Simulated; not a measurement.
The same path of ClH3Sn + H4OSi (11 atoms, charge 0, multiplicity 1) was run twice with different band settings. Lost on the way: Sn1–H2, O6–H11. Made: Sn1–O6, H2–H11.

The calculation used an electronic-structure code, RKS BLYP-D4/def2-SVP.

Relaxed end points:

```xyz
11
Properties=species:S:1:pos:R:3
Sn -0.222 -0.176 -0.264
H -0.950 -0.556 1.257
Cl 2.070 -0.924 -0.230
H -0.246 1.484 -0.725
H -0.925 -1.169 -1.508
O 1.076 1.463 1.924
Si 2.709 1.926 1.802
H 3.649 0.833 2.212
H 2.909 2.314 0.376
H 2.964 3.116 2.687
H 0.800 1.140 2.802
```

```xyz
11
Properties=species:S:1:pos:R:3
Sn 0.584 0.036 -0.432
H -1.526 1.017 2.832
Cl 2.510 -0.140 -1.836
H -0.579 1.050 -1.203
H 0.115 -1.548 0.066
O 1.229 1.007 1.203
Si 2.739 1.594 1.663
H 3.764 0.497 1.737
H 3.239 2.647 0.716
H 2.569 2.199 3.024
H -0.810 1.091 2.563
```

Common settings: movable images 5; climbing image yes; spring 5.0 eV/Å²; optimiser quadratic models (default); start path through a guess of the saddle point; iteration limit 60; end points relaxed.

| run | force threshold |
| --- | --- |
| 1 | 0.03 eV/Å |
| 2 | 0.5 eV/Å |

**Question.** What does each run give, and how far can it be trusted?

**Answer.** Run 1: converged after 23 iterations, highest image 1.135 eV above the first end. A vibrational analysis at the climbing image gives one clearly imaginary mode, 1189i cm⁻¹: a first-order saddle point.
Run 2: converged after 5 iterations, highest image 1.349 eV above the first end. The threshold of 0.5 eV/Å is loose, so the images may lie well off the minimum-energy path. The order of the stationary point at the top wasn't checked.
The orbitals stay closed-shell, which can raise the energy where a bond breaks towards radicals; this wasn't checked here.

Wall times: BLYP-D4/def2-SVP relaxation (2 runs, 11 atoms), 19 to 47 s each; BLYP-D4/def2-SVP vibrational analysis, 43 s; BLYP-D4/def2-SVP path search (2 runs, 11 atoms), 33 s to 2 min each. They ran on 4 threads of Arm Neoverse V2. Launch command: `dft run input.yaml --threads 4 --pin off --max-ram 5120MiB --backend cpu --events-out ev --progress --plain --runs-dir out`. This isn't a like-for-like benchmark. The hosts were shared, and the program was a development build.
